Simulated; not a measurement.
Input:

Input:
```yaml
crystal:
  periodic: [false, false, false]
  atoms:
    - {symbol: Tl, position_ang: [-0.00000000, -0.00000000, -0.45908937]}
    - {symbol: Cl, position_ang: [0.00000000, 0.00000000, 2.18742580]}
basis:
  gaussian:
    orbitals: def2-TZVPD
hamiltonian:
  xc: {name: r2SCAN0}
total_charge: 1
magnetization: {spin_polarized: true, initial_magnetization: 1}
output: {forces: true}
```

Question: Predict the final energy.

Answer: -632.43697 Eh (r2SCAN0/def2-TZVPD). The basis has 102 functions.
